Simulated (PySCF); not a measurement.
Method used: core-valence-separated Tamm–Dancoff BHandHLYP/aug-pcX-1 (pcseg-1 on H, def2-SVPD on Si, def2-SVPD on P) in PySCF, non-relativistic, gas phase, PBE0-D3(BJ)/def2-SVP geometry. No empirical shift is added; at this level the pattern usually sits a few eV under experiment.

Main lines of an unknown, eV (oscillator strength): C K: 285.1 (0.008), 285.1 (0.011), 285.6 (0.010), 285.6 (0.014), 285.6 (0.020). Listed: the first five lines at most of each edge with a tenth or more of its strongest line's intensity; roots within 0.03 eV on the same or equivalent atoms are summed. Only the lowest roots were sought, and the top ones are left out.

Question: Which candidate gives them?
A. `C=C(C)[SiH2]P[SiH2]C`
B. `[SiH3]P[SiH2]C1CCC1`
C. `C[Si@@H]1CCC[Si@H]1P`

Answer: C. 

- `C[Si@@H]1CCC[Si@H]1P`: C K: 285.1 (0.008), 285.1 (0.011), 285.6 (0.010), 285.6 (0.014), 285.6 (0.020). First C line listed at 285.1 eV, hole on the sp3 carbon bound to silicon.
- `[SiH3]P[SiH2]C1CCC1`: C K: 285.5 (0.017), 285.6 (0.011), 285.7 (0.009), 285.8 (0.010), 285.8 (0.011). First C line listed at 285.5 eV, hole on the sp3 carbon bound to silicon.
- `C=C(C)[SiH2]P[SiH2]C`: C K: 282.4 (0.057), 282.5 (0.062), 285.6 (0.008), 285.9 (0.030), 285.9 (0.010). First C line listed at 282.4 eV, hole on the terminal =CH2 carbon (1s→π*).

One conformer each; other structures than these candidates weren't tested.

Run times: 3 timed runs behind this (inputs of 20 atoms) took 46 to 89 s of wall time each, on one thread of Intel Xeon Platinum 8259CL or Intel Xeon at 2.5 GHz. The hosts were shared with other jobs, which can slow a run.
